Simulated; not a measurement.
Reactions of C$_{2}$H$_{10}$OSi$_{3}$, SMILES `C=C[Si](O)([SiH3])[SiH3]`.

Computed with an electronic-structure code on PBE0-D4/def2-TZVP structures; ΔE is electronic, products minus reactants. CCSD(T)/CBS adds triple-zeta CCSD(T) − MP2 to the extrapolated MP2 energy (def2 sets, frozen cores). This one scheme is used for every species. Functionals use def2-TZVPP. B3LYP here is the variant with VWN-RPA as its local correlation; programs differ in this. Elements past krypton have def2 core potentials. For Se, Sn outer-core shells are correlated without core-valence functions, which leaves a few kJ/mol of doubt a bond. Scalar relativity is left out up to krypton. One conformer a species, not always the lowest.

| reaction | B3LYP-D4 (kJ/mol) | MP2/CBS(def2) (kJ/mol) | PBE-D4 (kJ/mol) |
| --- | --- | --- | --- |
| `C=C[Si](O)([SiH3])[SiH3]` + `NCC1CO1` → `N[Si](O)([SiH3])[SiH3]` + `C=CCC1CO1` | -94 | -101 | -89 |
| `C=C[Si](O)([SiH3])[SiH3]` + `CO[SiH2]N` → `CO[SiH2][SiH3]` + `C=C[Si](N)(O)[SiH3]` | 4 | 6 | 6 |
| `C=C[Si](O)([SiH3])[SiH3]` + `OC[SiH2][SeH]` → `C=C[Si](O)(O)[SiH3]` + `[SiH3]C[SiH2][SeH]` | -225 | -252 | -206 |
| `C=C[Si](O)([SiH3])[SiH3]` + `S[SiH2][SnH3]` → `O[Si]([SiH3])([SiH3])S` + `C=C[SiH2][SnH3]` | -12 | -14 | -13 |

(1) Give the CCSD(T)/CBS values in the same order. (Best estimate.)

Largest T1 diagnostic: 0.013, for `O[Si]([SiH3])([SiH3])S`.

Results:

(1) The program gave: -97, 4, -237, -13 kJ/mol.

Wall times of runs on species here (9 to 16 atoms): PBE-D4/def2-TZVPP single point (13 runs), 1 to 3.7 s each on 2 to 4 threads, plus one NVIDIA H100 GPU for 4 of the runs; PBE0-D4/def2-TZVP vibrational analysis (5 runs), 2.3 to 4.2 min each on 2 to 4 threads, plus one NVIDIA H100 GPU for one of the runs. They ran on various AMD EPYC, Arm Neoverse and Intel Xeon processors (where recorded). Some hosts and some GPUs were shared, and the program was a development build.
